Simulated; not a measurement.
Reactions of C₂H₈BNO (`CCB(N)O`).

Isolated molecules relaxed with PBE0-D4/def2-TZVP; ΔE leaves out vibrations. CBS: MP2 limit from def2 TZ/QZ plus the TZ coupled-cluster correction, frozen cores. This one scheme is used for every species. Double bonds are as drawn, so ΔE can hold a change between cis and trans. DFT in def2-TZVPP. Elements past krypton have def2 core potentials. For Br, Ge, Mg, Sn outer-core shells are correlated without core-valence functions, which leaves a few kJ/mol of doubt a bond. Scalar relativity is left out up to krypton. Each species was taken in one conformer, which may not be the lowest.

```
                                                          reaction  B2PLYP (kJ/mol)  PBE-D4 (kJ/mol)
                              `CCB(N)O` + CH₃OH → `CCB(O)OC` + NH₃              -34              -32
                   `CCB(N)O` + `C=C(C)CN` → `CCB(N)N` + `C=C(C)CO`               34               31
         `CCB(N)O` + `C[SiH2][SnH3]` → `CCB(C)O` + `N[SiH2][SnH3]`               57               59
                                `CCB(N)O` + HCl → `NB(O)Cl` + `CC`             -105             -101
                   `CCB(N)O` + `C/N=C\Br` → `CCB(O)Br` + `C/N=C\N`               13               11
           `CCB(N)O` + `[F][Mg][Cl]` → `NB(O)Cl` + `C[CH2][Mg][F]`              124              113
           `CCB(N)O` + `N[Si](N)(O)F` → `CCB(O)O` + `N[Si](N)(N)F`               21               18
   `CCB(N)O` + `[SiH3][O][SnH3]` → `CCB(O)O[SiH3]` + `[NH2][SnH3]`               12               10
`CCB(N)O` + `[CH3][GeH2][CH]=O` → `NB(O)C=O` + `C[CH2][GeH2][CH3]`              -12               -9
                                 `CCB(N)O` + NH₃ → `NB(N)O` + `CC`              -88              -79
```

Task: Give the CCSD(T)/CBS values in the same order. (Estimate.)

Result: the program gave: -36, 36, 56, -98, 7, 127, 21, 11, -15, -82 kJ/mol.

Largest T1 diagnostic: 0.014, for `NB(O)C=O`.

Wall times of runs on species here (2 to 15 atoms): PBE-D4/def2-TZVPP single point (28 runs), 0.25 to 23 s each on 2 to 4 threads, plus one NVIDIA H100 GPU for 2 of the runs; PBE0-D4/def2-TZVP vibrational analysis (22 runs), 1.5 s to 4.5 min each on 2 to 4 threads. They ran on various AMD EPYC, Arm Neoverse and Intel Xeon processors (where recorded). Some hosts and some GPUs were shared with other jobs. The program was a development build.
